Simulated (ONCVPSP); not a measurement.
Transferability test, ONCV potential for nobelium

No, optimised norm-conserving Vanderbilt (ONCV), made with ONCVPSP 4.0.1 (PW91, scalar-relativistic). Core [Xe] 4f14 5d10 5f14, reference 6s2 6p6 7s1 (charge +1). Waves: 6s+7s: rc 2.20 bohr, ncon 4, nbas 9, qcut 6.1 1/bohr, 2 projectors; 6p: rc 1.60 bohr, ncon 4, nbas 7, qcut 5.2 1/bohr, 2 projectors, debl 1.5 Ha; d scattering state at 0.15 Ha: rc 2.35 bohr, ncon 4, nbas 8, qcut 4.2 1/bohr, 2 projectors, debl 0.9 Ha. Local part: polynomial inside 1.35 bohr (lpopt 5, dvloc0 4 Ha). Core correction: Teter function, fcfact 2.75, rcfact 1.55.

In the d channel the program set the typed energies aside and used 0.050, 0.950 Ha.

Energies are relative to the spin-unpolarised reference configuration 6s2 6p6 7s1; without spin polarisation the order of configurations can differ from experiment.

```
valence configuration  charge  ΔE all-electron (eV)  error AE − PS (meV)
          6s2 6p6 7s2       0                -6.927                 +2.5
          6s2 6p6 7s0      +2                12.994                  -85
        6s2 6p6 7s1.5    +0.5                -4.170                 +1.5
      6s2 6p6 7s1 7p1       0                -3.361                  +27
```

Levels in the configuration 6s2 6p6 7s1.5:

| level | all-electron (eV) | pseudo (eV) |
| --- | --- | --- |
| 6s | -67.455 | -67.310 |
| 6p | -29.039 | -28.946 |
| 7s | -6.901 | -6.897 |

Note: no bound ghost flagged; GHOST(+) flagged for s at 81.2 eV.

Run time: the ONCVPSP run behind this took 5.2 s on one thread (processor not recorded).
